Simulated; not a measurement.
Frontier orbitals of CH$_{5}$BOSSi (`[SiH3]OBC=S`).

```xyz
10

Si    0.298    1.164    1.525
O     0.073   -0.142    0.523
B    -0.135   -0.236   -0.805
C    -0.310   -1.667   -1.428
S    -0.574   -1.893   -3.003
H    -0.782    1.144    2.539
H     0.251    2.422    0.739
H     1.617    1.008    2.180
H    -0.186    0.741   -1.500
H    -0.253   -2.541   -0.771
```

Total charge 0; spin multiplicity 1. All single points use the PBE0-D4/def2-TZVP geometry. It is one conformer, not always the lowest. Basis def2-TZVPP.

Orbital energies of one run (eV). Highest occupied ones, from the top: -5.17, -7.55, -7.90, -8.49, -8.63, -9.29, -10.32, -10.62, -11.16, -12.27, -13.96, -15.32, -19.71, -25.82. Empty: -3.95, -0.83, -0.47, 0.52, 0.65, 0.74.

(1) Which functional gave them?
A. B97M-V
B. revPBE
C. HSE06 (plane-wave form)
D. B3LYP

Answers

(1) B. HOMO energies: revPBE -5.17, HSE06 -6.07, B3LYP -6.24, B97M-V -5.55 eV.

B3LYP here is the variant with VWN-RPA as its local correlation; programs differ in this.

Wall times of runs on this molecule (10 atoms): PBE0-D4/def2-TZVPP single point, 1.5 s; B97M-V/def2-TZVPP single point, 3.4 s; PBE0-D4/def2-TZVP vibrational analysis, 68 s; PBE0-D4/def2-TZVP relaxation, 1.7 min. They ran on 4 threads of Intel Xeon 6975P-C. The hosts were shared, and the program was a development build.
